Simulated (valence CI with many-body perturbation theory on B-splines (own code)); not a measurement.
# Which ion has this spectrum?

A relativistic CI+MBPT calculation for an atom or ion with 83 electrons gives these levels (eV):

```
   J  Parity       E      g
 7/2    even  0.0000   0.58
 5/2     odd   1.092   0.72
 9/2    even   1.652   0.93
 3/2    even   3.072   0.58
 5/2    even   3.652   1.16
 9/2     odd   4.019   0.81
11/2    even   6.670   1.04
 7/2     odd   6.847   0.96
 9/2    even   6.960   0.93
 3/2     odd   7.088   0.78
 5/2     odd   7.482   0.91
 1/2    even   7.732  -0.40
 3/2     odd   7.928   0.87
 7/2    even   8.083   0.94
```

The energies are calculated, and their last digits are not significant.

Which is it?
A. Rg28+
B. Nh30+
C. Mt26+
D. Ds27+

A. Rg28+, ground level (5f5/2^4 6s) J=7/2.

The calculation behind this needed 22 min of wall time on one thread of Intel Xeon at 2.3 GHz. The host was shared with other jobs, which can slow a run.
